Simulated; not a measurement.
Question: Coulomb parameter of the 5f shell of the californium ion Cf+ in the model configuration [Rn] 5f10 7s1, as a second difference U = [E(n + 0.25) + E(n - 0.25) - 2 E(n)] / (0.25)^2 with all orbitals relaxed. "Bare": the charge of the atom changes with n. "Screened": the 7s shell takes up the change at fixed total charge, which measures U(5f,5f) + U(7s,7s) - 2 U(5f,7s). Calculated with a radial shooting solver on a logarithmic mesh with Libxc functionals: scalar-relativistic Kohn-Sham, LDA (Slater exchange, Perdew-Wang correlation), spin-unpolarised, spherical densities, finite nucleus; Fermi nuclear charge, rms radius 5.84 fm (estimated from 0.836 A^(1/3) + 0.57 fm). Estimate both.

Answer: U(bare) = 12.390 eV, U(screened by 7s) = 3.720 eV, against the Slater integral F0(5f,5f) = 20.991 eV with frozen orbitals.

Cost: 5 timed runs behind this took 0.17 to 0.18 s of wall time each (median 0.17 s), on one thread (processor not recorded).
